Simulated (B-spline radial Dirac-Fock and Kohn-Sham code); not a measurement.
Binding energies of Lr⁴⁴⁺

System: the Lr⁴⁴⁺ ion, 1s2 2s2 2p6 3s2 3p6 3d10 4s2 4p6 4d10 4f13; nuclear rms radius 5.9465 fm (A = 266).

Input file task.json (cfg lists n, l and occupation; rrms is the nuclear radius in fm):

```json
{"items": [{
  "Z": 103,
  "q": 44,
  "cfg": [[1, 0, 2], [2, 0, 2], [2, 1, 6], [3, 0, 2], [3, 1, 6], [3, 2, 10], [4, 0, 2], [4, 1, 6], [4, 2, 10], [4, 3, 13]],
  "A": 266,
  "rrms": 5.9465,
  "do": ["binding"]
}]}
```

Command: `python xray_run.py task.json out`

Method: relaxed Dirac-Fock hole states (ΔSCF) with Breit and QED corrections and a finite nucleus. Computed with an atomic code on a B-spline grid. Correlation and solid-state effects are left out. Energies are counted from the vacuum level.

All terms are in eV, carry their sign (relaxation lowers the binding energy) and add up to the binding energy; ⟨r⟩ is the mean radius of the orbital in the initial state.

| subshell | −ε (Koopmans) | relaxation | Gaunt | retardation | self-energy | vacuum polarisation | binding energy | ⟨r⟩ (bohr) |
| --- | --- | --- | --- | --- | --- | --- | --- | --- |
| 1s | 155916.9 | -93.11 | -794.40 | 77.12 | -550.86 | 164.89 | 154720.6 | 0.011 |
| 2s | 32035.8 | -47.23 | -104.20 | 8.56 | -98.26 | 29.03 | 31823.7 | 0.047 |
| 2p1/2 | 31063.4 | -53.84 | -173.26 | 14.58 | -15.25 | 5.27 | 30840.9 | 0.037 |
| 2p3/2 | 24219.6 | -45.27 | -102.32 | 26.05 | -9.31 | -0.75 | 24088.0 | 0.049 |
| 3s | 9675.4 | -20.10 | -22.87 | 2.07 | -23.27 | 6.99 | 9618.2 | 0.123 |
| 3p1/2 | 9228.9 | -21.85 | -36.76 | 2.52 | -4.36 | 1.44 | 9169.9 | 0.115 |
| 3p3/2 | 7583.3 | -17.66 | -21.45 | 5.68 | -2.74 | -0.22 | 7546.9 | 0.135 |
| 3d3/2 | 6901.7 | -21.29 | -16.84 | 1.83 | 1.13 | -0.25 | 6866.2 | 0.116 |
| 3d5/2 | 6594.4 | -19.98 | -12.27 | 1.98 | 0.39 | -0.23 | 6564.3 | 0.122 |
| 4s | 3795.3 | -4.31 | -6.68 | 0.67 | -6.75 | 2.04 | 3780.3 | 0.262 |
| 4p1/2 | 3585.4 | -4.60 | -10.30 | 0.75 | -1.24 | 0.43 | 3570.4 | 0.258 |
| 4p3/2 | 3110.1 | -3.22 | -5.79 | 1.64 | -0.79 | -0.06 | 3101.9 | 0.293 |
| 4d3/2 | 2783.0 | -3.68 | -4.09 | 0.46 | 0.28 | -0.07 | 2775.9 | 0.284 |
| 4d5/2 | 2697.8 | -3.27 | -2.89 | 0.52 | 0.08 | -0.06 | 2692.2 | 0.294 |
| 4f | 2262.8 | -4.10 | -1.08 | 0.11 | 0.22 | -0.04 | 2258.0 | 0.276 |

For the deepest level, K (1s), the Breit terms make up -0.464 % of the binding energy, QED -0.249 % and orbital relaxation -0.060 %.

Going to the tabulated ground configuration of the next ion removes an electron from N6,7 (4f), computed at 2258.0 eV. NIST lists 2100 ± 110 eV as the ionisation energy of this species (theoretical), -157.96 eV from the computed value. Where a p, d or f shell is open in either ion the computed value averages over both j values and all terms, while the table refers to the lowest levels; that difference holds spin-orbit splitting (largest in heavy or highly charged ions), term energies where several electrons share open shells, and correlation, and it can reach 10 % or more.
